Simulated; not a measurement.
The gradient vanishes at this geometry of CH5OSi (charge +1).

```xyz
8

C      0.5928    -0.2957     0.3181
O      1.5964     0.4899     0.2908
Si    -1.1043     0.2123    -0.4438
H      0.7423    -1.2806     0.7987
H      2.4217     0.1338     0.7094
H     -1.2989    -0.8972    -1.4233
H     -0.9622     1.5777    -0.9999
H     -1.9876     0.0599     0.7500
```
Charge +1, spin multiplicity 1.

Problem. A frequency calculation with PBE/def2-TZVP, restricted follows. What does it show?

Solution. Minimum. Vibrational wavenumbers (cm⁻¹): 94, 274, 402, 496, 690, 739, 809, 865, 871, 1046, 1206, 1373, 1517, 2173, 2187, 2259, 2987, 3457. Another start of this set ends 241.5 kJ/mol lower at this level ([H]/[O+]=[SiH]/C; Cs).
